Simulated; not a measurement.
The nuclear charge of the curium ion Cm+ is varied continuously with 95 electrons held in [Rn] 5f7 7s2. All-electron calculation, Dirac Kohn-Sham, BLYP, spin-unpolarised, spherical densities, finite nucleus; open shells fill j = l - 1/2 first; Fermi nuclear charge, rms radius 5.8153 fm. Program: a radial shooting solver on a logarithmic mesh with Libxc functionals. By the Hellmann-Feynman theorem dE/dZ = E(electron-nucleus)/Z, the electronic potential at the nucleus (averaged over a nucleus of fixed radius).

| Z | E (hartree) | E(electron-nucleus)/Z (hartree) | HOMO | e(HOMO) (eV) | <r> HOMO (bohr) |
|---|---|---|---|---|---|
| 95.5 | -30917.3539 | -842.626 | 7s1/2 | -6.879 | 3.749 |
| 95.6 | -31001.6970 | -844.237 | 7s1/2 | -7.554 | 3.691 |
| 95.7 | -31086.2013 | -845.849 | 7s1/2 | -8.245 | 3.637 |
| 95.8 | -31170.8670 | -847.464 | 7s1/2 | -8.951 | 3.585 |
| 95.9 | -31255.6943 | -849.081 | 7s1/2 | -9.672 | 3.536 |
| 96 | -31340.6833 | -850.701 | 7s1/2 | -10.407 | 3.488 |
| 96.1 | -31425.8345 | -852.322 | 7s1/2 | -11.156 | 3.443 |
| 96.2 | -31511.1478 | -853.946 | 7s1/2 | -11.918 | 3.400 |
| 96.3 | -31596.6238 | -855.573 | 7s1/2 | -12.694 | 3.358 |
| 96.4 | -31682.2624 | -857.201 | 7s1/2 | -13.483 | 3.318 |
| 96.5 | -31768.0641 | -858.833 | 7s1/2 | -14.285 | 3.280 |
| 96.6 | -31854.0290 | -860.466 | 7s1/2 | -15.100 | 3.243 |
| 96.7 | -31940.1574 | -862.103 | 7s1/2 | -15.926 | 3.207 |
| 96.8 | -32026.4496 | -863.742 | 7s1/2 | -16.765 | 3.173 |
| 96.9 | -32112.9058 | -865.383 | 7s1/2 | -17.616 | 3.139 |
| 97 | -32199.5263 | -867.027 | 7s1/2 | -18.478 | 3.107 |

The central difference of E at Z = 96 is -850.701 hartree, to compare with the third column; the second derivative is -16.2 hartree.

Run times: 16 timed runs behind this took 0.25 to 0.27 s of wall time each (median 0.26 s), on one thread (processor not recorded).
